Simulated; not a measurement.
Species: Es67+. Configuration: [Ar] 3d10 4s2 4p2.

Calculated with a radial shooting solver on a logarithmic mesh with Libxc functionals: scalar-relativistic Kohn-Sham, BLYP, spin-polarised, spherical densities, finite nucleus; open shells are filled with parallel spins first (spin-orbit coupling, left out, can overturn this in heavy ions); Fermi nuclear charge, rms radius 5.85 fm (estimated from 0.836 A^(1/3) + 0.57 fm).

Energy parts (hartree):
| part | energy |
|---|---|
| total | -29756.0047 |
| kinetic | 36955.1900 |
| electron-nucleus | -70856.5570 |
| Hartree | 4513.0375 |
| exchange-correlation | -367.6751 |

Orbitals (lengths in bohr, moments of r in powers of bohr; r(max) is where P^2 peaks):
orbital  occ.  eigenvalue (hartree)  <1/r>    r(max)
1s up       1             -5268.810  140.8  0.007065
1s down     1             -5268.683  140.8  0.007065
2s up       1             -1141.493  33.32   0.04293
2s down     1             -1141.422  33.32   0.04293
2p up       3             -952.5779  26.61   0.03751
2p down     3             -952.4744  26.61   0.03751
3s up       1             -404.6683  12.40    0.1212
3s down     1             -404.5542  12.40    0.1212
3p up       3             -352.3640  10.56    0.1253
3p down     3             -352.2348  10.56    0.1253
3d up       5             -313.8312  9.700    0.1023
3d down     5             -313.7133  9.702    0.1023
4s up       1             -199.1973  6.063    0.2551
4s down     1             -198.6054  6.070    0.2548
4p up       2             -179.5824  5.373    0.2699
4p down     0             -178.9773  5.375    0.2697
4d up       0             -164.2162  4.994    0.2636
4d down     0             -163.6469  4.998    0.2633
5s up       0             -118.2133  3.574    0.4465
5s down     0             -118.1588  3.542    0.4480

The highest occupied level is 4p up at -4886.7 eV. The density falls to 0.001 e/bohr^3 at r = 0.69 bohr. The electron density at the nucleus is 1.258e+07 e/bohr^3 (large components only). Spin moment in Bohr magnetons: 2. For comparison, the ionisation energy in NIST's Atomic Spectra Database is 5260 eV (theoretical). In exact Kohn-Sham theory the highest level is minus the ionisation energy, but local and semilocal functionals leave it too shallow, through self-interaction and a potential that decays too fast; potentials with the right tail come closer.

Time and hardware: the calculation behind this took 0.25 s (wall time) on one thread (processor not recorded).
